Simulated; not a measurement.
C₁₈H₂₈N²⁺, a doped nanocrystal cut from the lattice of diamond (N on an inner site). Charge 2, multiplicity 2. Geometry PBE-D4/def2-SVP; atoms count from 1.

```xyz
47

C     1.4183   -0.5800   -0.2690
C     0.5952    2.8551    0.6777
C     0.6943   -2.8721    0.4846
C    -0.1128    0.5630    1.4460
C     0.5361   -2.2312   -1.9235
C    -0.3103    1.1913   -0.9514
C    -0.9954   -1.1743   -0.2256
C    -1.8255    2.2481    0.7612
C     1.7094   -1.7435    0.6874
C     1.5369   -1.0956   -1.7144
C     0.8254   -3.4233   -0.9652
C     0.8854    1.7096    1.6517
C     0.7042    2.3318   -0.7539
N     0.0000    0.0000    0.0000
C    -0.8253    3.4234    0.9652
C    -0.7106   -2.3318    0.7480
C    -1.5306    1.0956    1.7202
C    -0.8779   -1.7055   -1.6599
C    -1.7169    1.7394   -0.6791
H     2.1252    0.2562   -0.1162
H     1.3024    3.7082    0.8097
H     0.8865   -3.7369    1.1632
H     0.1002   -0.2852    2.1224
H     0.6491   -2.6318   -2.9589
H    -0.2229    0.7933   -1.9791
H    -2.0028   -0.7643   -0.0270
H    -2.8377    2.6606    0.9859
H     2.7411   -2.0909    0.4803
H     1.7074   -1.4091    1.7482
H     2.5765   -1.4512   -1.8690
H     1.4050   -0.2749   -2.4514
H     1.8386   -3.8254   -1.1690
H     0.1106   -4.2586   -1.1105
H     1.9353    1.3614    1.5356
H     0.7909    2.0448    2.7036
H     1.7358    2.0075   -1.0079
H     0.4700    3.1317   -1.4862
H    -0.9174    3.8135    1.9992
H    -1.0314    4.2707    0.2801
H    -0.8519   -2.0191    1.8046
H    -1.4747   -3.1187    0.5805
H    -1.5718    1.4381    2.7747
H    -2.2890    0.2866    1.6546
H    -1.1447   -0.9254   -2.4064
H    -1.6321   -2.5089   -1.7772
H    -1.9000    2.5549   -1.4067
H    -2.4982    0.9729   -0.8772
```

Single mean-field runs in def2-TZVP are fitted with def2-universal-jkfit.

(1) Estimate the Mulliken populations of the heavy atoms from the PBE0/def2-TZVP orbitals of the program.

(2) Where does the spin sit?

(3) And the Mayer bond orders between bonded heavy atoms (over 0.3)?

## Answers

(1) 
| atom | charge (e) | spin (α − β) |
| --- | --- | --- |
| C1 | -0.10 | 0.02 |
| C2 | 0.09 | 0.05 |
| C3 | 0.09 | 0.05 |
| C4 | -0.10 | 0.02 |
| C5 | 0.09 | 0.05 |
| C6 | -0.10 | 0.02 |
| C7 | -0.10 | 0.02 |
| C8 | 0.09 | 0.05 |
| C9 | -0.35 | 0.02 |
| C10 | -0.36 | 0.02 |
| C11 | -0.33 | 0.08 |
| C12 | -0.35 | 0.02 |
| C13 | -0.36 | 0.02 |
| N14 | 0.23 | 0.02 |
| C15 | -0.33 | 0.08 |
| C16 | -0.36 | 0.02 |
| C17 | -0.36 | 0.02 |
| C18 | -0.35 | 0.02 |
| C19 | -0.35 | 0.02 |
Mulliken values and Mayer orders depend strongly on the basis.

(2) Summed by element: C 0.64, N 0.02, H 0.34, of 1 unpaired in all. Largest on single atoms: C11 0.08, C15 0.08, C5 0.05.

(3) C1–C9 0.98 (1.53 Å); C1–C10 0.97 (1.54 Å); C1–N14 0.84 (1.56 Å); C2–C12 0.99 (1.53 Å); C2–C13 1.00 (1.53 Å); C2–C15 0.93 (1.56 Å); C3–C9 0.99 (1.53 Å); C3–C11 0.93 (1.56 Å); C3–C16 1.00 (1.53 Å); C4–C12 0.98 (1.53 Å); C4–N14 0.84 (1.56 Å); C4–C17 0.97 (1.54 Å); C5–C10 1.00 (1.53 Å); C5–C11 0.93 (1.56 Å); C5–C18 0.99 (1.53 Å); C6–C13 0.97 (1.54 Å); C6–N14 0.84 (1.56 Å); C6–C19 0.98 (1.53 Å); C7–N14 0.84 (1.56 Å); C7–C16 0.97 (1.54 Å); C7–C18 0.98 (1.53 Å); C8–C15 0.93 (1.56 Å); C8–C17 1.00 (1.53 Å); C8–C19 0.99 (1.53 Å).
